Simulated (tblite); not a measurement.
Compound: C7H11S (doublet state).
SMILES with atom numbers: `[C:1]#[C:2][C@@H:3]([SH:4])[CH2:5][CH:6]([CH3:7])[CH3:8]` (hydrogens: H9 on C3; H10 on S4; H11, H12 on C5; H13 on C6; H14, H15, H16 on C7; H17, H18, H19 on C8)
Bond orders are those of one Lewis drawing.

Computed with GFN2-xTB (tblite), gas phase: L-BFGS steps from a force-field or distance-geometry start until the largest atomic force falls under 0.01 eV/Å.

Step 64: E = -643.9049 eV
```
atom  x, y, z in Å  |  force x, y, z in eV/Å
C1      2.1828    2.3683   -1.0273   -0.027  -0.006  -0.003
C2      1.9868    1.2243   -0.7342    0.006  -0.003   0.003
C3      1.6752   -0.1633   -0.3870    0.021  -0.032   0.000
S4      3.1796   -0.9375    0.3107   -0.010   0.005   0.011
C5      0.4975   -0.2531    0.5763   -0.012   0.010  -0.013
C6     -0.8086    0.2625   -0.0393   -0.030  -0.004  -0.019
C7     -1.8964    0.3007    1.0314   -0.011   0.006   0.014
C8     -1.2676   -0.6099   -1.2058   -0.022  -0.009  -0.025
H9      1.4864   -0.7335   -1.2990    0.023   0.000  -0.033
H10     3.1911   -0.2168    1.4326    0.015  -0.003   0.024
H11     0.3664   -1.2965    0.8769    0.022   0.013   0.001
H12     0.7264    0.3358    1.4691   -0.006  -0.012   0.009
H13    -0.6365    1.2816   -0.4022    0.003  -0.008  -0.016
H14    -1.5944    0.9266    1.8678   -0.009  -0.003   0.011
H15    -2.1009   -0.7019    1.4022    0.015   0.005   0.015
H16    -2.8173    0.7039    0.6171    0.005   0.008   0.014
H17    -0.5902   -0.5385   -2.0527    0.011   0.007   0.006
H18    -1.3395   -1.6526   -0.9014    0.019   0.002   0.013
H19    -2.2505   -0.2910   -1.5428   -0.013   0.022  -0.011
```

Step 65: E = -643.9053 eV
```
atom  x, y, z in Å  |  force x, y, z in eV/Å
C1      2.1747    2.3680   -1.0293   -0.021   0.001  -0.004
C2      1.9858    1.2237   -0.7330    0.010   0.001   0.005
C3      1.6760   -0.1638   -0.3857    0.029  -0.038  -0.001
S4      3.1802   -0.9384    0.3139   -0.017   0.003  -0.014
C5      0.4972   -0.2543    0.5759   -0.006   0.005  -0.016
C6     -0.8080    0.2628   -0.0402   -0.031  -0.006  -0.006
C7     -1.8954    0.3011    1.0314   -0.016   0.010   0.011
C8     -1.2679   -0.6096   -1.2068   -0.020   0.008  -0.010
H9      1.4898   -0.7335   -1.2985    0.017  -0.005  -0.030
H10     3.1938   -0.2146    1.4325    0.014   0.009   0.044
H11     0.3657   -1.2986    0.8734    0.018   0.012   0.006
H12     0.7255    0.3320    1.4708   -0.008  -0.014   0.002
H13    -0.6352    1.2826   -0.4021    0.000  -0.023  -0.016
H14    -1.5938    0.9290    1.8669   -0.009  -0.013   0.004
H15    -2.0992   -0.7015    1.4035    0.019   0.016   0.013
H16    -2.8168    0.7031    0.6171    0.005   0.007   0.014
H17    -0.5889   -0.5403   -2.0530    0.000   0.003   0.014
H18    -1.3433   -1.6518   -0.9007    0.020   0.012   0.005
H19    -2.2499   -0.2867   -1.5434   -0.005   0.012  -0.019
```

Step 66: E = -643.9056 eV
```
atom  x, y, z in Å  |  force x, y, z in eV/Å
C1      2.1653    2.3678   -1.0316   -0.015   0.004  -0.003
C2      1.9849    1.2230   -0.7323    0.013   0.002   0.006
C3      1.6773   -0.1650   -0.3849    0.022  -0.028  -0.006
S4      3.1805   -0.9390    0.3172   -0.017   0.000  -0.030
C5      0.4967   -0.2558    0.5749    0.003  -0.004  -0.014
C6     -0.8081    0.2630   -0.0411   -0.019  -0.005   0.011
C7     -1.8946    0.3017    1.0320   -0.013   0.012   0.003
C8     -1.2683   -0.6092   -1.2081   -0.014   0.024   0.010
H9      1.4939   -0.7339   -1.2990    0.012  -0.009  -0.021
H10     3.1955   -0.2126    1.4333    0.012   0.018   0.056
H11     0.3657   -1.3008    0.8693    0.009   0.007   0.009
H12     0.7245    0.3273    1.4723   -0.008  -0.012  -0.010
H13    -0.6340    1.2832   -0.4021   -0.004  -0.034  -0.015
H14    -1.5933    0.9319    1.8660   -0.007  -0.020  -0.001
H15    -2.0974   -0.7005    1.4061    0.022   0.023   0.009
H16    -2.8165    0.7026    0.6176    0.001   0.005   0.013
H17    -0.5868   -0.5413   -2.0526   -0.013  -0.001   0.017
H18    -1.3460   -1.6510   -0.8999    0.015   0.020  -0.006
H19    -2.2491   -0.2823   -1.5446    0.001  -0.001  -0.027
```

Task: Estimate the geometry and energy of step 67. (The exact step hangs on the optimiser's Hessian estimate; all steps are aligned on step 66, rigid shifts and turns removed.)

Result: E = -643.9060 eV, largest force 0.060 eV/Å
```
atom  x, y, z in Å  |  force x, y, z in eV/Å
C1      2.1546    2.3678   -1.0343   -0.011   0.000  -0.001
C2      1.9838    1.2221   -0.7322    0.013   0.002   0.006
C3      1.6788   -0.1667   -0.3848    0.004  -0.006  -0.011
S4      3.1809   -0.9386    0.3201   -0.006  -0.002  -0.030
C5      0.4964   -0.2580    0.5734    0.010  -0.012  -0.010
C6     -0.8085    0.2628   -0.0414    0.000  -0.004   0.023
C7     -1.8942    0.3029    1.0329   -0.003   0.012  -0.004
C8     -1.2685   -0.6084   -1.2091   -0.007   0.033   0.026
H9      1.4984   -0.7352   -1.3002    0.007  -0.009  -0.007
H10     3.1957   -0.2107    1.4352    0.009   0.019   0.056
H11     0.3663   -1.3039    0.8647   -0.003  -0.001   0.011
H12     0.7233    0.3212    1.4738   -0.004  -0.007  -0.021
H13    -0.6326    1.2830   -0.4017   -0.008  -0.036  -0.014
H14    -1.5932    0.9359    1.8648   -0.002  -0.019   0.000
H15    -2.0955   -0.6983    1.4105    0.021   0.021   0.004
H16    -2.8166    0.7020    0.6184   -0.005   0.004   0.009
H17    -0.5837   -0.5414   -2.0511   -0.023  -0.003   0.013
H18    -1.3477   -1.6496   -0.8996    0.006   0.021  -0.016
H19    -2.2476   -0.2778   -1.5467    0.000  -0.013  -0.035
```

The energy changes by -0.0004 eV. The first-order estimate −F·Δx gives -0.0005 eV and the mean of the old and new forces, exact on a quadratic surface, -0.0004 eV. The step makes an angle of 76° with the force vector and moves no atom by more than 0.011 Å.

What follows is the cost of the whole relaxation. Time: 0.53 s of wall time. Hardware: an Arm Neoverse V2 with one thread, shared host with 96 logical CPUs at a one-minute load of 13.
